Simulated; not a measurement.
Reactions of CH₈AlBOSi, SMILES `CB(O)[SiH2][AlH2]`.

Program: an electronic-structure code. Geometries: PBE0-D4/def2-TZVP. ΔE: electronic, gas phase. CCSD(T)/CBS is the MP2 limit (def2-TZVPP, def2-QZVPP) plus CCSD(T) − MP2 in def2-TZVPP, frozen cores. This one scheme is used for every species. Functionals use def2-TZVPP. Elements past krypton have def2 core potentials. For Ga, I, Sn outer-core shells are correlated without core-valence functions, which leaves a few kJ/mol of doubt a bond. Scalar relativity is left out up to krypton. Each species was taken in one conformer, which may not be the lowest.

```tsv
reaction	PBE-D4 (kJ/mol)	ωB97M-V (kJ/mol)	MP2/CBS(def2) (kJ/mol)	r2SCAN-D4 (kJ/mol)	CCSD(T)/CBS(def2) (kJ/mol)
`CB(O)[SiH2][AlH2]` + `N[SiH2]O[SiH3]` → `[AlH2][NH][SiH2]O[SiH3]` + `CB(O)[SiH3]`	-76	-100	-104	-90	-96
`CB(O)[SiH2][AlH2]` + `OCF` → `CB(O)OCF` + `[AlH2][SiH3]`	-122	-146	-143	-139	-141
`CB(O)[SiH2][AlH2]` + `C[SiH]([SiH3])CF` → `C[SiH]([AlH2])CF` + `CB(O)[SiH2][SiH3]`	10	9	9	11	9
`CB(O)[SiH2][AlH2]` + NH₃ → `CB(N)O` + `[AlH2][SiH3]`	-107	-126	-123	-118	-120
`CB(O)[SiH2][AlH2]` + SiH₄ → `CB(O)[SiH2][SiH3]` + `[AlH3]`	10	6	6	10	8
`CB(O)[SiH2][AlH2]` + NH₃ → `N[SiH2][AlH2]` + `CBO`	-27	-49	-51	-38	-45
`CB(O)[SiH2][AlH2]` + `[OH][GaH][CH]=S` → `[AlH2][O][GaH][CH]=S` + `CB(O)[SiH3]`	-117	-147	-151	-137	-142
`CB(O)[SiH2][AlH2]` + `FB(F)I` → `CB(O)[SiH2]I` + `F[B](F)[AlH2]`	9	-5	-7	9	-4
`CB(O)[SiH2][AlH2]` + `[NH2][SnH2][F]` → `C[NH][SnH2][F]` + `OB[SiH2][AlH2]`	98	99	99	103	96
`CB(O)[SiH2][AlH2]` + H₂ → `CB(O)[SiH3]` + `[AlH3]`	13	-11	-4	5	-3
```

Largest T1 diagnostic: 0.016, for `[OH][GaH][CH]=S`.

Wall times of runs on species here (2 to 14 atoms): PBE-D4/def2-TZVPP single point (25 runs), 0.1 to 9.5 s each; B97M-V/def2-TZVPP single point (21 runs), 0.15 to 31 s each; MP2/def2-QZVPP single point (17 runs), 4.3 to 37 s each; PBE0-D4/def2-TZVP vibrational analysis (21 runs), 0.15 s to 3.7 min each. They ran on 2 to 4 threads of various AMD EPYC, Arm Neoverse and Intel Xeon processors (where recorded). Some hosts were shared, so the times are rough. The program was a development build.
